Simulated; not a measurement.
**Energy profile**

The step: CH₃BF₂O ([CH3][O][B]([F])[F]) → BHF₂ ([F][BH][F]) + CH₂O ([CH2][O]) (still joined by a long B–O bond); bonds formed: B1–H4; bonds broken: C3–H4; bonds weakened to dative contacts: B1–O2 (atoms numbered as in the saddle structure below).

| atom | x (Å) | y (Å) | z (Å) |
| --- | --- | --- | --- |
| B1 | -0.6583 | 0.0123 | 0.7024 |
| O2 | 0.7282 | -1.0009 | 0.0920 |
| C3 | 0.7689 | -0.0920 | -0.7522 |
| H4 | -0.6173 | 0.9269 | -0.1518 |
| F5 | -0.2478 | 0.3878 | 1.9142 |
| F6 | -1.7069 | -0.8008 | 0.5713 |
| H7 | 1.4550 | 0.7633 | -0.6427 |
| H8 | 0.2780 | -0.1968 | -1.7332 |

Electronic energies by CCSD(T) at an estimated basis limit (MP2 extrapolated from triple and quadruple zeta, plus CCSD(T) − MP2 in triple zeta), on PBE0-D4/def2-TZVP structures; CH₃BF₂O, closed shell; no counterpoise correction. Computed with an electronic-structure code (basis: def2-TZVPP and def2-QZVPP); correlated methods freeze the cores. Extrapolation: Hartree–Fock as exp(−7.88 √X), correlation as X^−2.97.

Problem. Give the profile in kcal/mol, counted from the start structure. (An estimate is asked for; the value comes from the calculation.)

Solution. By the calculation:
| point | kcal/mol |
| --- | --- |
| start structure | 0.00 |
| saddle | 75.65 |
| end structure | 49.20 |
| separated: BHF₂ (linked as [F][BH][F]; B1, H4, F5, F6; singlet) + CH₂O (linked as [CH2][O]; O2, C3, H7, H8; singlet) | 56.00 |

The T1 diagnostic stays at or below 0.016.

For scale, one of the runs: CCSD(T)/def2-TZVPP, 197 basis functions (an equivalent command: `dft run in.yaml --threads 4`). Time: 61 s of wall clock on 4 CPU threads; the host was shared. Peak host memory: 2.6 GiB.
